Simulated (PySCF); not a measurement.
Frontier orbitals and the lowest excitations

C4H10AsF.
Structure used (PBE0-D3(BJ)/def2-SVP), in Å, numbered top down from 1:
```xyz
16
C4H10AsF angstrom
C     -0.513   -0.994    0.751
C      0.036    0.082   -0.178
C      0.431    1.331    0.609
As     1.662   -0.526   -1.188
C     -1.000    0.443   -1.232
F     -2.133    0.947   -0.632
H      0.213   -1.252    1.537
H     -0.763   -1.916    0.204
H     -1.432   -0.631    1.240
H      0.855    2.111   -0.043
H     -0.456    1.754    1.105
H      1.174    1.096    1.387
H      1.104   -1.898   -1.559
H      2.349   -1.080    0.055
H     -0.610    1.211   -1.924
H     -1.291   -0.445   -1.819
```

Theory: PySCF, TDDFT PBE0/def2-SVPD, vertical, gas phase, core orbitals frozen in the response. The PBE0/def2-SVPD calculation is non-relativistic and has no spin–orbit coupling, an omission that weighs most on arsenic.

Kohn–Sham orbitals with the atoms that hold most of them (Löwdin shares over 4%, at most four atoms; ? is withheld):

```tsv
orbital	ε (eV)	atoms
HOMO-3	-9.53	F6 24%, C5 19%, H15 12%, C2 11%
HOMO-2	-9.43	C2 19%, F6 17%, C5 16%, C3 14%
HOMO-1	-8.87	?
HOMO	?	?
LUMO	-0.03	As4 39%, H14 10%, H13 9%, C2 7%
LUMO+1	0.43	As4 47%, H14 15%, H13 10%, C3 4%
LUMO+2	0.77	As4 44%, H14 12%, H13 12%, C2 11%
```

Task: Give the leading atoms of the HOMO.

Result: As4 (bonded to C and 2 H) 61%; C2 (bonded to As and 3 C) 12%; C1 (bonded to C and 3 H) 7%; H14 (bonded to As) 6%. By element: arsenic 61%, carbon 20% or more, hydrogen 6% or more.

Task: Which atoms hold the HOMO-1, and with what shares?

Result: As4 (bonded to C and 2 H) 28%; C2 (bonded to As and 3 C) 22%; C3 (bonded to C and 3 H) 9%; H13 (bonded to As) 9%. By element: carbon 31% or more, arsenic 28%, hydrogen 9% or more.

Task: What is the HOMO energy, and the HOMO–LUMO gap?

Result: ε(HOMO) = -7.33 eV; the gap is 7.30 eV (0.2682 hartree).

Task: The HOMO–LUMO gap is 7.30 eV. Where does the response calculation put the lowest singlet, and from which orbitals?

Result: S1 is at 6.18 eV (f = 0.060), 1.12 eV below the gap, made of HOMO→LUMO (96%). 

Task: Give energy, strength and leading configuration of S1 and S2, and follow the Löwdin shares of the leading atoms from the occupied to the empty orbital.

Result: 
- S1 (6.18 eV, f 0.060), HOMO→LUMO (96%): As4 61% → 39%, C2 12% → 7%, H14 6% → 10%
- S2 (6.56 eV, f 0.031), HOMO→LUMO+1 (95%): As4 61% → 47%, C2 12% → at most 5%, H14 6% → 15%

Löwdin shares depend on the basis, the more so with diffuse functions.

One conformer stands for the species.

The TDDFT PBE0/def2-SVPD run behind this (16 atoms in its input) took 96 s on one thread (processor not recorded).
